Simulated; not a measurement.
Reactions of `OCOB[SiH3]`.

Program: an electronic-structure code. Geometries: PBE0-D4/def2-TZVP. ΔE: electronic, gas phase. CBS: MP2 limit from def2 TZ/QZ plus the TZ coupled-cluster correction, frozen cores. This one scheme is used for every species. DFT in def2-TZVPP. B3LYP here is the variant with VWN-RPA as its local correlation; programs differ in this. Each species was taken in one conformer, which may not be the lowest.

```
                                                                  reaction  MP2/CBS(def2) (kcal/mol)  B3LYP-D4 (kcal/mol)  ωB97X-V (kcal/mol)  HF/CBS(def2) (kcal/mol)
                                   `OCOB[SiH3]` + H–F → `FB[SiH3]` + `OCO`                       1.6                 -0.6                -1.1                     -5.3
                     `OCOB[SiH3]` + `S[SiH2]S` → `[SiH3]S[SiH2]S` + `BOCO`                     -24.0                -20.5               -19.8                    -22.0
                 `OCOB[SiH3]` + `O=CO[SiH3]` → `O=CO[SiH2]CO` + `OB[SiH3]`                      -9.6                 -7.8                -7.4                     -6.6
                 `OCOB[SiH3]` + `C[SiH](O)O` → `C[SiH](O)O[SiH3]` + `BOCO`                     -32.5                -31.0               -29.8                    -38.8
`OCOB[SiH3]` + `[NH2][Al]([OH])[SH]` → `[NH2][Al]([SH])[O][SiH3]` + `BOCO`                     -34.3                -32.9               -31.8                    -41.2
                               `OCOB[SiH3]` + CH₃NH₂ → `CNB[SiH3]` + `OCO`                      -7.3                 -6.6                -6.1                     -4.9
```

Question: Give the CCSD(T)/CBS values in the same order. (Best estimate.)

Answer: The calculation gave: 0.8, -21.0, -8.6, -30.6, -32.4, -6.7 kcal/mol.

Largest T1 diagnostic: 0.016, for `O=CO[SiH3]`.

Wall-clock times of runs on species here (2 to 13 atoms): PBE0-D4/def2-TZVPP single point (16 runs), 0.15 to 4.3 s each on 2 to 4 threads, plus one NVIDIA H100 GPU for one of the runs; PBE0-D4/def2-TZVP vibrational analysis (12 runs), 1.2 s to 3.5 min each on 2 to 4 threads. They ran on various AMD EPYC, Arm Neoverse and Intel Xeon processors (where recorded). Some hosts and some GPUs were shared with other jobs. The program was a development build.
